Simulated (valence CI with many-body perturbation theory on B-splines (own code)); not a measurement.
## Forbidden lines of Pa⁴⁰⁺

Calculated by valence CI with perturbative core correlation (CI+MBPT): five valence electrons over a frozen Dirac-Fock core [Kr] 4d10, radial functions for each j: 7 s, 7 p, 7 d, 7 f, 4 g, 2 h, with the one-electron correlation potential Σ1, the two-electron term Σ2, the three-electron term Σ3, Breit, model QED; selected CI, second order for the rest, scaled by the run's own slope (own B-spline code, finite nucleus).

The last digits are not significant, and no measured levels were compared; by estimate large intervals hold to a few tenths of a per cent, small ones and those within an open d or f shell to about a per cent. Core correlation moves these levels by up to 7900 cm⁻¹, and in measured spectra 5 to 20 % of such shifts remained as error; rates that hang on mixing are uncertain with them. Among the levels kept, up to 570 cm⁻¹ of a level comes from second order outside the variational space, and about a tenth of that is noise between levels of different J, which matters for small intervals. Only levels of the ground parity were solved; by the run's estimate the other parity begins above the list, which can be wrong where configurations are misplaced.

Lines 1 to 50 of 120 in falling wavelength, among levels below 286670 cm⁻¹, chosen from the decays that carry over 1 % of a level's rate. Wavelengths and rates use the calculated energies. S is in atomic units (e²a₀⁴ for E2 and M2, e²a₀⁶ for E3), for M1 in squared Bohr magnetons. Weak lines are less certain than strong ones. Lines between different terms over intervals too small for the method are left out, as are lines whose strength nearly cancels. Where a level lies close to another of its J and parity, the split of strength between their lines is uncertain.

Levels are named by their leading jj configuration (3d3/2^4 stands for four electrons in 3d with j = 3/2), which in mixed levels can hold well under half, so a name can repeat and another be missing. Letters in brackets count levels of one name in rising energy.

| λ vac (nm) | Upper | Lower | Type | A (s⁻¹) | S (a.u.) |
| --- | --- | --- | --- | --- | --- |
| 2541 | (4f5/2^3 4f7/2^2) J=21/2 | (4f5/2^3 4f7/2^2) J=19/2 | M1 | 6.36e-01 | 8.51e+00 |
| 1756 | (4f5/2^4 4f7/2) J=13/2 | (4f5/2^4 4f7/2) J=11/2 [a] | M1 | 4.14e+00 | 1.16e+01 |
| 1322 | (4f5/2^3 4f7/2^2) J=17/2 [b] | (4f5/2^3 4f7/2^2) J=19/2 | M1 | 1.04e+00 | 1.61e+00 |
| 966.5 | (4f5/2^3 4f7/2^2) J=17/2 [b] | (4f5/2^3 4f7/2^2) J=15/2 [b] | M1 | 1.18e+01 | 7.10e+00 |
| 946.6 | (4f5/2^4 4f7/2) J=1/2 | (4f5/2^4 4f7/2) J=3/2 [a] | M1 | 7.79e+01 | 4.90e+00 |
| 715.6 | (4f5/2^4 4f7/2) J=11/2 [a] | (4f5/2^4 4f7/2) J=9/2 [a] | M1 | 9.00e+01 | 1.47e+01 |
| 681.6 | (4f5/2^4 4f7/2) J=13/2 | (4f5/2^4 4f7/2) J=15/2 | M1 | 3.83e+01 | 6.30e+00 |
| 495.0 | (4f5/2^4 4f7/2) J=9/2 [b] | (4f5/2^4 4f7/2) J=7/2 [b] | M1 | 2.19e+02 | 9.86e+00 |
| 464.2 | (4f5/2^4 4f7/2) J=11/2 [b] | (4f5/2^4 4f7/2) J=9/2 [b] | M1 | 1.75e+02 | 7.80e+00 |
| 448.8 | (4f5/2^4 4f7/2) J=3/2 [b] | (4f5/2^4 4f7/2) J=5/2 [b] | M1 | 2.09e+02 | 2.80e+00 |
| 441.4 | (4f5/2^3 4f7/2^2) J=19/2 | (4f5/2^3 4f7/2^2) J=17/2 [a] | M1 | 2.08e+02 | 1.33e+01 |
| 375.6 | (4f5/2^4 4f7/2) J=9/2 [b] | (4f5/2^4 4f7/2) J=11/2 [a] | M1 | 6.73e+01 | 1.32e+00 |
| 331.0 | (4f5/2^3 4f7/2^2) J=15/2 [b] | (4f5/2^3 4f7/2^2) J=13/2 [a] | M1 | 3.88e+02 | 8.35e+00 |
| 330.9 | (4f5/2^3 4f7/2^2) J=17/2 [b] | (4f5/2^3 4f7/2^2) J=17/2 [a] | M1 | 9.60e+00 | 2.32e-01 |
| 328.8 | (4f5/2^3 4f7/2^2) J=7/2 [b] | (4f5/2^3 4f7/2^2) J=5/2 [a] | M1 | 5.29e+02 | 5.58e+00 |
| 276.8 | (4f5/2^4 4f7/2) J=5/2 [b] | (4f5/2^4 4f7/2) J=7/2 [b] | M1 | 7.71e+02 | 3.64e+00 |
| 276.0 | (4f5/2^4 4f7/2) J=9/2 [a] | (4f5/2^4 4f7/2) J=7/2 [a] | M1 | 2.16e+03 | 1.68e+01 |
| 246.3 | (4f5/2^4 4f7/2) J=9/2 [b] | (4f5/2^4 4f7/2) J=9/2 [a] | M1 | 6.82e+01 | 3.78e-01 |
| 246.0 | (4f5/2^3 4f7/2^2) J=9/2 [b] | (4f5/2^3 4f7/2^2) J=9/2 [a] | M1 | 4.29e+02 | 2.37e+00 |
| 243.4 | (4f5/2^3 4f7/2^2) J=11/2 [b] | (4f5/2^3 4f7/2^2) J=11/2 [a] | M1 | 5.16e+02 | 3.31e+00 |
| 235.5 | (4f5/2^4 4f7/2) J=11/2 [b] | (4f5/2^4 4f7/2) J=13/2 | M1 | 2.78e+02 | 1.61e+00 |
| 225.2 | (4f5/2^3 4f7/2^2) J=9/2 [c] | (4f5/2^3 4f7/2^2) J=9/2 [a] | M1 | 6.86e+02 | 2.90e+00 |
| 224.8 | (4f5/2^3 4f7/2^2) J=13/2 [b] | (4f5/2^3 4f7/2^2) J=11/2 [a] | M1 | 9.20e+02 | 5.42e+00 |
| 222.6 | (4f5/2^4 4f7/2) J=7/2 [b] | (4f5/2^4 4f7/2) J=5/2 [a] | M1 | 2.85e+03 | 9.33e+00 |
| 213.4 | (4f5/2^3 4f7/2^2) J=17/2 [b] | (4f5/2^3 4f7/2^2) J=15/2 [a] | M1 | 1.02e+01 | 6.63e-02 |
| 209.7 | (4f5/2^3 4f7/2^2) J=3/2 [b] | (4f5/2^4 4f7/2) J=3/2 [b] | M1 | 7.21e+02 | 9.85e-01 |
| 208.2 | (4f5/2^3 4f7/2^2) J=13/2 [c] | (4f5/2^3 4f7/2^2) J=11/2 [a] | M1 | 2.53e+02 | 1.18e+00 |
| 206.8 | (4f5/2^3 4f7/2^2) J=7/2 [b] | (4f5/2^4 4f7/2) J=5/2 [b] | M1 | 2.75e+02 | 7.22e-01 |
| 196.8 | (4f5/2^3 4f7/2^2) J=13/2 [c] | (4f5/2^3 4f7/2^2) J=15/2 [a] | M1 | 2.56e+02 | 1.01e+00 |
| 193.5 | (4f5/2^3 4f7/2^2) J=9/2 [b] | (4f5/2^4 4f7/2) J=11/2 [b] | M1 | 7.52e+02 | 2.02e+00 |
| 192.8 | (4f5/2^3 4f7/2^2) J=5/2 [c] | (4f5/2^3 4f7/2^2) J=3/2 [a] | M1 | 1.69e+03 | 2.69e+00 |
| 180.8 | (4f5/2^3 4f7/2^2) J=7/2 [a] | (4f5/2^4 4f7/2) J=9/2 [b] | M1 | 3.95e+02 | 6.92e-01 |
| 180.5 | (4f5/2^3 4f7/2^2) J=9/2 [c] | (4f5/2^4 4f7/2) J=11/2 [b] | M1 | 1.39e+02 | 3.02e-01 |
| 178.3 | (4f5/2^3 4f7/2^2) J=5/2 [c] | (4f5/2^4 4f7/2) J=3/2 [b] | M1 | 8.20e+02 | 1.03e+00 |
| 176.6 | (4f5/2^4 4f7/2) J=7/2 [b] | (4f5/2^4 4f7/2) J=7/2 [a] | M1 | 1.50e+03 | 2.45e+00 |
| 173.1 | (4f5/2^3 4f7/2^2) J=7/2 [c] | (4f5/2^3 4f7/2^2) J=5/2 [a] | M1 | 5.75e+02 | 8.85e-01 |
| 164.9 | (4f5/2^3 4f7/2^2) J=15/2 [a] | (4f5/2^4 4f7/2) J=13/2 | M1 | 1.81e+03 | 4.81e+00 |
| 163.1 | (4f5/2^3 4f7/2^2) J=5/2 [b] | (4f5/2^4 4f7/2) J=5/2 [b] | M1 | 6.57e+02 | 6.34e-01 |
| 161.2 | (4f5/2^3 4f7/2^2) J=11/2 [b] | (4f5/2^4 4f7/2) J=11/2 [b] | M1 | 9.13e+02 | 1.70e+00 |
| 160.9 | (4f5/2^4 4f7/2) J=11/2 [b] | (4f5/2^4 4f7/2) J=9/2 [a] | M1 | 1.12e+03 | 2.08e+00 |
| 155.6 | (4f5/2^3 4f7/2^2) J=7/2 [b] | (4f5/2^4 4f7/2) J=9/2 [b] | M1 | 4.57e+02 | 5.11e-01 |
| 152.8 | (4f5/2^3 4f7/2^2) J=13/2 [b] | (4f5/2^4 4f7/2) J=11/2 [b] | M1 | 1.38e+02 | 2.56e-01 |
| 149.4 | (4f5/2^3 4f7/2^2) J=13/2 [a] | (4f5/2^4 4f7/2) J=13/2 | M1 | 8.82e+03 | 1.53e+01 |
| 145.0 | (4f5/2^3 4f7/2^2) J=13/2 [c] | (4f5/2^4 4f7/2) J=11/2 [b] | M1 | 1.97e+02 | 3.12e-01 |
| 144.7 | (4f5/2^3 4f7/2^2) J=11/2 [a] | (4f5/2^4 4f7/2) J=11/2 [a] | M1 | 7.09e+03 | 9.55e+00 |
| 142.9 | (4f5/2^3 4f7/2^2) J=3/2 [b] | (4f5/2^4 4f7/2) J=5/2 [b] | M1 | 3.54e+03 | 1.53e+00 |
| 137.7 | (4f5/2^3 4f7/2^2) J=13/2 [a] | (4f5/2^4 4f7/2) J=11/2 [a] | M1 | 5.49e+03 | 7.44e+00 |
| 137.1 | (4f5/2^4 4f7/2) J=7/2 [a] | (4f5/2^5) J=5/2 | M1 | 1.77e+04 | 1.35e+01 |
| 136.7 | (4f5/2^3 4f7/2^2) J=9/2 [a] | (4f5/2^4 4f7/2) J=9/2 [a] | M1 | 4.62e+03 | 4.37e+00 |
| 136.6 | (4f5/2^3 4f7/2^2) J=9/2 [b] | (4f5/2^4 4f7/2) J=9/2 [b] | M1 | 6.49e+03 | 6.13e+00 |

Timing: the run behind this took 8.2 min of wall time on one thread of Intel Xeon at 2.3 GHz. The host was shared, so the time is rough.
